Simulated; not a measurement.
Consider the formal exchange of groups at a B–O bond: `FB(F)O[SiH3]` + `C[SiH3]` → `FB(F)C[SiH3]` + `O[SiH3]`.

Calculated with an electronic-structure code (gas phase, PBE0-D4/def2-TZVP geometries, no zero-point term in ΔE). CCSD(T)/CBS adds triple-zeta CCSD(T) − MP2 to the extrapolated MP2 energy (def2 sets, frozen cores). This one scheme is used for every species. Functionals use def2-TZVPP. One conformer a species, not always the lowest.

`FB(F)O[SiH3]`:

Cartesian coordinates in Å:
```
F 1.362 -2.191 0.969
B 0.858 -0.980 0.830
F 1.140 -0.086 1.770
O 0.092 -0.680 -0.227
Si -0.693 0.697 -0.721
H 0.294 1.782 -0.936
H -1.373 0.356 -1.990
H -1.681 1.102 0.306
```

`C[SiH3]`:

Z-matrix (Å, degrees):
```
C
Si 1 1.871
H 1 1.092 2 110.8
H 1 1.092 2 110.8 3 -120.0
H 1 1.092 2 110.8 3 120.0
H 2 1.488 1 110.7 3 -179.9
H 2 1.488 1 110.7 3 -59.9
H 2 1.488 1 110.7 3 60.1
```

`FB(F)C[SiH3]`:

Z-matrix (Å, degrees):
```
C
Si 1 1.887
B 1 1.546 2 112.5
H 1 1.093 2 106.7 3 121.8
H 1 1.093 2 106.6 3 -121.7
H 2 1.486 1 110.2 3 -60.0
H 2 1.486 1 109.5 3 -179.9
H 2 1.486 1 110.2 3 60.2
F 3 1.324 1 122.0 2 89.5
F 3 1.324 1 122.0 2 -88.7
```

`O[SiH3]`:

Z-matrix (Å, degrees):
```
Si
O 1 1.648
H 1 1.489 2 111.7
H 1 1.489 2 111.7 3 120.9
H 1 1.481 2 105.9 3 -119.6
H 2 0.957 1 117.9 3 -60.5
```

```csv
level,ΔE (kcal/mol)
r2SCAN-D4,26.8
PBE,24.8
```

(1) What does CCSD(T)/CBS give? (An estimate is asked.)

Largest T1 diagnostic among the species: 0.012.

Results:

(1) The calculation gave: +26.4 kcal/mol. The listed levels differ from it by 0.4, -1.6 kcal/mol.

In def2-TZVPP, CCSD(T) changes the Hartree–Fock value by −4.6 kcal/mol (the triples alone add −0.6 kcal/mol) and MP2 changes it by −4.9 kcal/mol. From PBE to PBE0 (25 % exact exchange), in def2-TZVPP and without D4, ΔE moves by +1.1 kcal/mol.

CCSD(T)/CBS has its own doubt, a few kJ/mol and more with outer-core shells, so smaller differences from it don't rank the levels.

Wall-clock times of runs on species here (6 to 10 atoms): PBE0-D4/def2-TZVPP single point (4 runs), 0.7 to 2.3 s each; r2SCAN-D4/def2-TZVPP single point (4 runs), 1.4 to 3.9 s each; PBE0-D4/def2-TZVP relaxation (4 runs), 2.9 to 98 s each; PBE0-D4/def2-TZVP vibrational analysis (3 runs), 18 to 67 s each; CCSD(T)/def2-TZVPP single point (4 runs), 3.9 s to 2 min each. They ran on 2 to 4 threads of Arm Neoverse V1 or Arm Neoverse V2 (where recorded). Some hosts were shared, so the times are rough. The program was a development build.
